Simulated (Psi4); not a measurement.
Someone meant to run SVWN/def2-SV(P) in Psi4 1.11 on palladium atom (Pd), singlet (core potentials on Pd).

The Psi4 input:
```
memory 2 GB

molecule mol {
0 1
Pd    0.000000    0.000000    0.000000
}

set {
  basis def2-sv(p)
  reference rks
  e_conv df
}

energy('svwn')
print_variables()
```

What the program printed (banner, timings and long lists left out):

```
Error: option E_CONV is not contained in the list of available options.

Error: option E_CONV is not contained in the list of available options.

Did you mean?

Did you mean?

Traceback (most recent call last):
  File "psi4", line 375, in <module>
  File "<string>", line 22, in <module>

RuntimeError:
Fatal Error: E_CONV is not a valid option.
The most recent 5 function calls were:

psi::PsiException::PsiException(std::__cxx11::basic_string<char, std::char_traits<char>, std::allocator<char> >, char const*, int)

Printing out the relevant lines from the Psithon --> Python processed input file:
    Pd    0.000000    0.000000    0.000000
    ""","mol")
    core.IO.set_default_namespace("mol")
    core.set_global_option("BASIS", "def2-sv(p)")
    core.set_global_option("REFERENCE", "rks")
--> core.set_global_option("E_CONV", "df")
    energy('svwn')
    print_variables()

!----------------------------------------------------------------------------------!
!                                                                                  !
! Fatal Error: E_CONV is not a valid option.                                       !
! The most recent 5 function calls were:                                           !
! psi::PsiException::PsiException(std::__cxx11::basic_string<char,                 !
!     std::char_traits<char>, std::allocator<char> >, char const*, int)            !
!                                                                                  !
!----------------------------------------------------------------------------------!
```

**Question.** What went wrong, and how is it mended?

**Answer.** An option was typed that Psi4 doesn't have. The program stops before any SCF cycle: `Fatal Error: E_CONV is not a valid option.`. Mend: drop it, or use the name from the manual with a value that fits.
```diff
   reference rks
-  e_conv df
 }
```
The mended run converges to -127.95322 Eh.
